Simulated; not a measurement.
A set of 12 reactions (redistribution), with CCSD(T)/CBS values in kJ/mol:

```tsv
reaction	ΔE
`[SiH3][SiH]1CC1` + `NC[SiH2]Cl` → `NC[SiH3]` + `Cl[SiH2][SiH]1CC1`	11.4
`[OH][Sn]([F])([F])[SiH3]` + `[CH3][Ga]([CH3])[F]` → `[F][Sn]([F])([F])[SiH3]` + `[CH3][Ga]([CH3])[OH]`	8.5
`O[SiH2][GeH2][OH]` + `BOC(C)[SiH3]` → `C[SiH](O)[GeH2][OH]` + `BOC[SiH3]`	-38.1
`B[SiH2][InH2]` + `C=C[SiH](F)O[SiH3]` → `[SiH3][SiH2][InH2]` + `BO[SiH](F)C=C`	-35.8
`CBO[SiH](O)F` + `BBC` → `CBBC` + `BO[SiH](O)F`	12.8
`COB[SiH3]` + `C[SiH2][GeH3]` → `CB[SiH3]` + `CO[SiH2][GeH3]`	60.8
`NB[SiH2][SeH]` + `CB(Cl)Cl` → `CB(Cl)[SeH]` + `NB[SiH2]Cl`	-16.4
`C=C[SiH2]Br` + `FC1=C(Cl)[SiH2]1` → `C=C[SiH](F)Br` + `ClC1=C[SiH2]1`	-239.4
`C[O][GeH]([CH3])[SeH]` + `N[SiH2]C(Cl)Cl` → `C[O][GeH]([Cl])[SeH]` + `CC(Cl)[SiH2]N`	-114.2
`[CH3][Y]([NH2])[F]` + `NC[S][AlH2]` → `[CH3][Y]([NH2])[NH2]` + `FC[S][AlH2]`	135.2
`C[SiH2][Te]B(O)O` + `BC=C` → `OB(O)[TeH]` + `BC(=C)[SiH2]C`	73.1
`C[O][SnH2][F]` + `CC(C)O[SiH]` → `C[O][SnH3]` + `CC(C)O[Si]F`	-131.2
```

Program: an electronic-structure code. Geometries: PBE0-D4/def2-TZVP. ΔE: electronic, gas phase. CCSD(T)/CBS adds triple-zeta CCSD(T) − MP2 to the extrapolated MP2 energy (def2 sets, frozen cores). Functionals use def2-TZVPP. B3LYP here is the variant with VWN-RPA as its local correlation; programs differ in this. def2 core potentials past Kr. For Br, Ga, Ge, In, Se, Sn, Te, Y outer-core shells are correlated without core-valence functions, which leaves a few kJ/mol of doubt a bond. Scalar relativity is left out up to krypton. One conformer a species, not always the lowest. Close contacts that the SMILES don't draw, and that count in the energies: Al···F 2.00 Å in `FC[S][AlH2]`.

Task: Give the mean, mean absolute and largest difference (level minus CCSD(T)/CBS, kJ/mol) for: PBE0-D4, B3LYP-D4, ωB97X-V, ωB97M-V, B2PLYP, PBE, PBE0, B3LYP, MP2/def2-TZVPP, SCS-MP2/def2-TZVPP, CCSD/def2-TZVPP, MP2/def2-QZVPP, HF/CBS(def2), MP2/CBS(def2). (Best estimate.)

Result: the program gave:
| level | mean | mean absolute | largest |
| --- | --- | --- | --- |
| PBE0-D4 | 1.8 | 4.6 | 20.1 |
| B3LYP-D4 | 0.0 | 3.8 | 13.1 |
| ωB97X-V | -0.4 | 4.1 | -14.6 |
| ωB97M-V | -0.9 | 3.8 | -9.9 |
| B2PLYP | -0.4 | 2.8 | -7.2 |
| PBE | 3.9 | 5.6 | 29.8 |
| PBE0 | 1.8 | 4.9 | 20.7 |
| B3LYP | 0.1 | 4.4 | 14.4 |
| MP2/def2-TZVPP | -0.4 | 2.6 | -8.4 |
| SCS-MP2/def2-TZVPP | -0.9 | 1.9 | -4.3 |
| CCSD/def2-TZVPP | -1.6 | 3.4 | -9.3 |
| MP2/def2-QZVPP | -0.1 | 2.8 | 8.4 |
| HF/CBS(def2) | -5.2 | 7.9 | -40.3 |
| MP2/CBS(def2) | 0.2 | 3.4 | -9.5 |

The largest T1 diagnostic in the set is 0.015, for `[F][Sn]([F])([F])[SiH3]` (customary mark 0.02).

CCSD(T)/CBS is a level of theory with its own doubt, and the functionals carry their triple-zeta basis error, so these figures describe this set and don't rank the functionals.

Wall-clock times of runs on species here (7 to 14 atoms): PBE0-D4/def2-TZVPP single point (48 runs), 1.2 to 15 s each on 2 to 4 threads, plus one NVIDIA H100 GPU for 4 of the runs; B97M-V/def2-TZVPP single point (35 runs), 3.2 to 15 s each on 2 to 4 threads, plus one NVIDIA H100 GPU for one of the runs; MP2/def2-QZVPP single point (48 runs), 4.7 to 83 s each on 2 to 4 threads, plus one NVIDIA H100 GPU for 6 of the runs; PBE0-D4/def2-TZVP vibrational analysis (35 runs), 44 s to 5.9 min each on 2 to 4 threads, plus one NVIDIA H100 GPU for 2 of the runs. They ran on various AMD EPYC, Arm Neoverse and Intel Xeon processors (where recorded). Some hosts and some GPUs were shared, and the program was a development build.
